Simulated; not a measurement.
All-electron atom: the radium ion Ra20+ in [Kr] 4d10 4f14 5p6 6p2 (not the ground configuration).

Method: scalar-relativistic Kohn-Sham, SCAN, spin-polarised, spherical densities, finite nucleus; open shells are filled with parallel spins first (spin-orbit coupling, left out, can overturn this in heavy ions); meta-GGA in the generalised Kohn-Sham scheme; Fermi nuclear charge, rms radius 5.7211 fm; computed with a radial shooting solver on a logarithmic mesh with Libxc functionals.

Energy parts (eV):
total: -674862.20
kinetic: 779959.24
electron-nucleus: -1664916.20
Hartree: 221493.16
exchange-correlation: -11398.40

Orbitals (lengths in bohr, moments of r in powers of bohr):
orbital  occ.  eigenvalue (eV)      <r^2>
1s up       1        -104722.1  0.0002963
1s down     1        -104721.9  0.0002963
2s up       1        -19673.25   0.004448
2s down     1        -19673.11   0.004448
2p up       3        -16655.36   0.003894
2p down     3        -16655.16   0.003894
3s up       1        -5246.836    0.02845
3s down     1        -5246.682    0.02845
3p up       3        -4394.649    0.03005
3p down     3        -4394.463    0.03005
3d up       5        -3602.344    0.02498
3d down     5        -3602.126    0.02498
4s up       1        -1638.717     0.1321
4s down     1        -1638.562     0.1322
4p up       3        -1357.271     0.1520
4p down     3        -1357.158     0.1520
4d up       5        -1055.390     0.1659
4d down     5        -1055.183     0.1658
4f up       7        -730.6349     0.1666
4f down     7        -730.3136     0.1665
5p up       3        -571.9775     0.6275
5p down     3        -570.4276     0.6266
6p up       2        -320.2183      1.901

The highest occupied level is 6p up at -320.22 eV. Spin moment in Bohr magnetons: 2. The electron density at the nucleus is 4.836e+06 e/bohr^3 (large components only). The spin density at the nucleus is 19.67 e/bohr^3 (1s -2.93, 2s 1.45, 3s 6.68, 4s 14.47). The density falls to 0.001 e/bohr^3 at r = 2.34 bohr.

Empty levels of this run are not shown, since the potential may be unsettled where no density lies.

Cost: the run behind this took 0.26 s of wall time on one thread (processor not recorded).
